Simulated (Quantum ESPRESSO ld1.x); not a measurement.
Species: U2+. Configuration: [Rn] 5f4.

Calculated with ld1.x of Quantum ESPRESSO 7.5: Dirac Kohn-Sham, PBEsol, spin-unpolarised, spherical densities, point nucleus; open shells are shared between the two j in proportion to 2j + 1; speed of light set to 685.18 atomic units (5 times the physical value, a model run).

Energy parts (Ry):
part                      energy
total                  -51476.48
kinetic                 51769.34
electron-nucleus      -122352.09
Hartree                 19968.50
exchange-correlation     -862.23

Orbitals (lengths in bohr, moments of r in powers of bohr; r(max) is where P^2 peaks):
[
 {"orbital": "1s1/2", "occ.": "2", "eigenvalue (Ry)": "-7416.30", "<r^2>": "0.0003573", "r(max)": "0.011", "<r>": "0.01634", "small-component weight": "4.47e-03"},
 {"orbital": "2s1/2", "occ.": "2", "eigenvalue (Ry)": "-1289.59", "<r^2>": "0.005478", "r(max)": "0.059", "<r>": "0.06836", "small-component weight": "1.01e-03"},
 {"orbital": "2p1/2", "occ.": "2", "eigenvalue (Ry)": "-1247.61", "<r^2>": "0.004014", "r(max)": "0.045", "<r>": "0.05757", "small-component weight": "1.01e-03"},
 {"orbital": "2p3/2", "occ.": "4", "eigenvalue (Ry)": "-1239.43", "<r^2>": "0.004060", "r(max)": "0.045", "<r>": "0.05793", "small-component weight": "1.01e-03"},
 {"orbital": "3s1/2", "occ.": "2", "eigenvalue (Ry)": "-325.145", "<r^2>": "0.03310", "r(max)": "0.159", "<r>": "0.1705", "small-component weight": "3.49e-04"},
 {"orbital": "3p1/2", "occ.": "2", "eigenvalue (Ry)": "-304.648", "<r^2>": "0.03018", "r(max)": "0.149", "<r>": "0.1616", "small-component weight": "3.48e-04"},
 {"orbital": "3p3/2", "occ.": "4", "eigenvalue (Ry)": "-302.799", "<r^2>": "0.03040", "r(max)": "0.150", "<r>": "0.1622", "small-component weight": "3.46e-04"},
 {"orbital": "3d3/2", "occ.": "4", "eigenvalue (Ry)": "-264.667", "<r^2>": "0.02300", "r(max)": "0.116", "<r>": "0.1405", "small-component weight": "3.43e-04"},
 {"orbital": "3d5/2", "occ.": "6", "eigenvalue (Ry)": "-264.158", "<r^2>": "0.02306", "r(max)": "0.117", "<r>": "0.1408", "small-component weight": "3.43e-04"},
 {"orbital": "4s1/2", "occ.": "2", "eigenvalue (Ry)": "-82.2146", "<r^2>": "0.1492", "r(max)": "0.347", "<r>": "0.3642", "small-component weight": "1.25e-04"},
 {"orbital": "4p1/2", "occ.": "2", "eigenvalue (Ry)": "-72.7708", "<r^2>": "0.1497", "r(max)": "0.344", "<r>": "0.3636", "small-component weight": "1.21e-04"},
 {"orbital": "4p3/2", "occ.": "4", "eigenvalue (Ry)": "-72.2950", "<r^2>": "0.1507", "r(max)": "0.344", "<r>": "0.3649", "small-component weight": "1.20e-04"},
 {"orbital": "4d3/2", "occ.": "4", "eigenvalue (Ry)": "-54.7705", "<r^2>": "0.1498", "r(max)": "0.331", "<r>": "0.3612", "small-component weight": "1.13e-04"},
 {"orbital": "4d5/2", "occ.": "6", "eigenvalue (Ry)": "-54.6511", "<r^2>": "0.1501", "r(max)": "0.334", "<r>": "0.3616", "small-component weight": "1.13e-04"},
 {"orbital": "4f5/2", "occ.": "6", "eigenvalue (Ry)": "-30.4288", "<r^2>": "0.1421", "r(max)": "0.282", "<r>": "0.3488", "small-component weight": "9.98e-05"},
 {"orbital": "4f7/2", "occ.": "8", "eigenvalue (Ry)": "-30.3944", "<r^2>": "0.1422", "r(max)": "0.282", "<r>": "0.3491", "small-component weight": "9.97e-05"},
 {"orbital": "5s1/2", "occ.": "2", "eigenvalue (Ry)": "-18.3009", "<r^2>": "0.6348", "r(max)": "0.713", "<r>": "0.7542", "small-component weight": "3.96e-05"},
 {"orbital": "5p1/2", "occ.": "2", "eigenvalue (Ry)": "-14.6612", "<r^2>": "0.6946", "r(max)": "0.737", "<r>": "0.7871", "small-component weight": "3.63e-05"},
 {"orbital": "5p3/2", "occ.": "4", "eigenvalue (Ry)": "-14.5488", "<r^2>": "0.6994", "r(max)": "0.743", "<r>": "0.7899", "small-component weight": "3.61e-05"},
 {"orbital": "5d3/2", "occ.": "4", "eigenvalue (Ry)": "-8.24419", "<r^2>": "0.8838", "r(max)": "0.798", "<r>": "0.8825", "small-component weight": "2.88e-05"},
 {"orbital": "5d5/2", "occ.": "6", "eigenvalue (Ry)": "-8.22108", "<r^2>": "0.8859", "r(max)": "0.798", "<r>": "0.8835", "small-component weight": "2.87e-05"},
 {"orbital": "6s1/2", "occ.": "2", "eigenvalue (Ry)": "-3.35008", "<r^2>": "3.234", "r(max)": "1.55", "<r>": "1.702", "small-component weight": "8.76e-06"},
 {"orbital": "6p1/2", "occ.": "2", "eigenvalue (Ry)": "-2.36218", "<r^2>": "4.124", "r(max)": "1.71", "<r>": "1.917", "small-component weight": "6.82e-06"},
 {"orbital": "6p3/2", "occ.": "4", "eigenvalue (Ry)": "-2.34503", "<r^2>": "4.159", "r(max)": "1.71", "<r>": "1.925", "small-component weight": "6.77e-06"},
 {"orbital": "5f5/2", "occ.": "1.71429", "eigenvalue (Ry)": "-1.30997", "<r^2>": "2.272", "r(max)": "1.01", "<r>": "1.362", "small-component weight": "1.33e-05"},
 {"orbital": "5f7/2", "occ.": "2.28571", "eigenvalue (Ry)": "-1.30704", "<r^2>": "2.277", "r(max)": "1.01", "<r>": "1.364", "small-component weight": "1.32e-05"},
 {"orbital": "6d3/2", "occ.": "0", "eigenvalue (Ry)": "-0.99730", "<r^2>": "8.655", "r(max)": "2.29", "<r>": "2.751", "small-component weight": "3.19e-06"},
 {"orbital": "6d5/2", "occ.": "0", "eigenvalue (Ry)": "-0.99539", "<r^2>": "8.681", "r(max)": "2.29", "<r>": "2.755", "small-component weight": "3.18e-06"},
 {"orbital": "7s1/2", "occ.": "0", "eigenvalue (Ry)": "-0.87764", "<r^2>": "18.08", "r(max)": "3.71", "<r>": "4.033", "small-component weight": "1.68e-06"}
]

The highest occupied level is 5f7/2 at -17.783 eV. The density falls to 0.001 e/bohr^3 at r = 3.82 bohr.

Time and hardware: the calculation behind this took 2.3 s of wall time on one thread (processor not recorded).
